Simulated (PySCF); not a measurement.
Lr⁷⁷⁺: ionisation energy

Lr⁷⁷⁺ [Ar] 3d8 (3F) → Lr⁷⁸⁺ [Ar] 3d7 (4F), as a difference of total energies. Computed with PySCF 2.14 in an even-tempered Gaussian basis (16 s from 27 bohr⁻², ratio 2.5; 13 p from 36 bohr⁻², ratio 2.5; 7 d from 36 bohr⁻², ratio 2.5; 4 f from 140 bohr⁻², ratio 2.7; 3 g from 200 bohr⁻², ratio 2.7), with the spin-free X2C one-electron Hamiltonian (Gaussian nucleus). Correlated levels: outer shells: [Ne] frozen; virtual orbitals above 40 to 60 times the deepest correlated orbital energy dropped. The calculations carry no spin-orbit coupling.

| method | ionisation energy (eV) |
| --- | --- |
| UHF | 10446.7 |
| MP2 (outer shells) | 10448.2 |
| SCS-MP2 (outer shells) | 10448.2 |
| CCSD (outer shells) | 10448.2 |
| CCSD(T) (outer shells) | 10448.2 |

Spin-orbit coupling is strong in these open shells (close to jj coupling). The scalar numbers leave it out and a first-order estimate fails, so it can dominate the gap to the real levels.

Breit and QED terms and the two-electron picture change are absent.

For comparison: 10310 ± 120 eV (theoretical estimate listed by NIST; NIST Atomic Spectra Database, ionization energies).
